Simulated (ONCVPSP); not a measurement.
# How hard is this Am ONCV potential?

```json
{"Element": "americium (Am)", "Generator": "ONCVPSP 4.0.1", "Type": "optimised norm-conserving Vanderbilt (ONCV)", "Functional": "LDA (Perdew-Wang 92)", "Relativity": "scalar-relativistic", "Frozen core": "[Xe] 4f14 5d10", "Valence charge": "17", "Reference configuration": "5f7 6s2 6p6 7s2", "Partial waves": "6s+7s: rc 2.35 bohr, ncon 5, nbas 10, qcut 4.2 1/bohr, 2 projectors; 6p: rc 2.60 bohr, ncon 4, nbas 8, qcut 5.5 1/bohr, 2 projectors, debl 3 Ha; d scattering state at 0.46 Ha: rc 2.15 bohr, ncon 5, nbas 9, qcut 4.3 1/bohr, 2 projectors, debl 1.2 Ha; 5f: rc 1.00 bohr, ncon 4, nbas 8, qcut 9.7 1/bohr, 1 projector", "Local potential": "polynomial inside 0.65 bohr (lpopt 5, dvloc0 0 Ha)", "Core correction": "Teter function, fcfact 5.75, rcfact 1.65"}
```

In the d channel the program set the typed energies aside and used 0.050, 1.250 Ha.

**Question.** For each optimised wave give the share of its norm inside rc, the residual kinetic energy above qcut (Ha) and the cutoffs (Ha) for errors of 10, 1, 0.1 and 0.01 mHa per electron.

**Answer.**

```csv
wave,norm inside rc,residual KE,10 mHa,1 mHa,0.1 mHa,0.01 mHa
6s,0.971,4.5e-04,4.7,7.8,34.6,54.5
7s,0.082,3.1e-04,2.6,7.3,14.2,55.0
6p,0.913,1.8e-07,3.9,5.8,10.4,12.5
p projector 2,0.160,1.1e-05,5.2,10.5,13.2,15.7
d projector 1,0.372,2.5e-04,3.9,5.5,15.8,51.2
d projector 2,0.253,1.3e-03,5.0,18.1,74.2,84.3
5f,0.340,2.7e-02,58.0,238.3,277.9,366.8
```

The occupied waves need 238 Ha and 278 Ha for 1 and 0.1 mHa. Note: ghosts flagged at negative energy: s at -1001.2 eV, s at -109.5 eV, p at -640.5 eV, d at -287.4 eV; GHOST(+) flagged for p at 89.3 eV. A true bound ghost makes a file unfit for plane-wave use. 1 of 4 tests not solved or not reliable.

Time and hardware: the ONCVPSP run behind this took 6.2 s of wall time on one thread (processor not recorded).
